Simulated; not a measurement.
Be porphine (C20H12BeN4). The state is a singlet with charge 0. Geometry PBE-D4/def2-SVP.

```xyz
37

C     3.922    0.711   -1.483
C     4.229    0.412   -0.184
C     2.974    0.139    0.474
C     2.890   -0.207    1.815
C     1.687   -0.472    2.454
C     1.607   -0.832    3.849
C     0.278   -1.015    4.121
C    -0.424   -0.763    2.885
C    -1.804   -0.853    2.775
C    -2.487   -0.612    1.591
C    -3.923   -0.707    1.485
C    -4.230   -0.405    0.185
C    -2.975   -0.133   -0.473
C    -2.890    0.211   -1.814
C    -1.687    0.471   -2.454
C    -1.606    0.827   -3.850
C    -0.277    1.007   -4.123
C     0.425    0.758   -2.887
C     1.805    0.850   -2.776
C     2.486    0.613   -1.591
N     1.894    0.261   -0.387
N    -0.438    0.426   -1.852
N    -1.894   -0.258    0.388
N     0.438   -0.428    1.852
H     4.592    0.976   -2.310
H     5.210    0.374    0.306
H     3.818   -0.273    2.398
H     2.471   -0.926    4.518
H    -0.204   -1.295    5.065
H    -2.384   -1.127    3.667
H    -4.592   -0.972    2.311
H    -5.211   -0.365   -0.304
H    -3.818    0.279   -2.397
H    -2.470    0.921   -4.519
H     0.205    1.284   -5.068
H     2.385    1.123   -3.668
Be    0.000    0.000    0.000
```

Single mean-field runs in def2-SVP, def2-TZVP are fitted with def2-universal-jkfit.

Q: Estimate the orbital energies around the gap (eV) with PBE-D4/def2-SVP, PBE-D4/def2-TZVP, r2SCANh-D4/def2-TZVP, PBE0-D4/def2-SVP, PBE0-D4/def2-TZVP.

A: 
```csv
orbital,PBE-D4/def2-SVP,PBE-D4/def2-TZVP,r2SCANh-D4/def2-TZVP,PBE0-D4/def2-SVP,PBE0-D4/def2-TZVP
HOMO−5,-6.44,-6.49,-7.13,-7.62,-7.63
HOMO−4,-6.05,-6.12,-6.74,-7.20,-7.22
HOMO−3,-6.05,-6.12,-6.74,-7.20,-7.22
HOMO−2,-5.95,-6.00,-6.61,-7.10,-7.09
HOMO−1,-5.01,-5.08,-5.44,-5.72,-5.75
HOMO,-5.01,-5.06,-5.35,-5.61,-5.61
LUMO,-2.84,-2.91,-2.67,-2.33,-2.37
LUMO+1,-2.84,-2.91,-2.67,-2.33,-2.37
LUMO+2,-1.50,-1.56,-1.09,-0.63,-0.65
LUMO+3,-0.09,-0.20,0.52,0.81,0.70
LUMO+4,0.23,0.08,0.71,1.26,0.72
LUMO+5,0.61,0.10,0.71,1.56,1.14
```

Wall time of the runs with 37 atoms in the input: PBE-D4/def2-SVP single point, 3.4 s; PBE0-D4/def2-SVP single point, 4.2 s; PBE-D4/def2-TZVP single point, 6 s; r2SCANh-D4/def2-TZVP single point, 6 s; PBE0-D4/def2-TZVP single point, 7.5 s. They ran on one NVIDIA H100 GPU, with 2 threads of AMD EPYC 7R13. Launch command: `dft run in.yaml --threads 2 --pin off --events-out ev --progress --plain --max-ram 22528MiB --backend cuda --devices 0, --max-vram 18GiB`. This isn't a like-for-like benchmark. The hosts and some GPUs were shared, and the program was a development build.
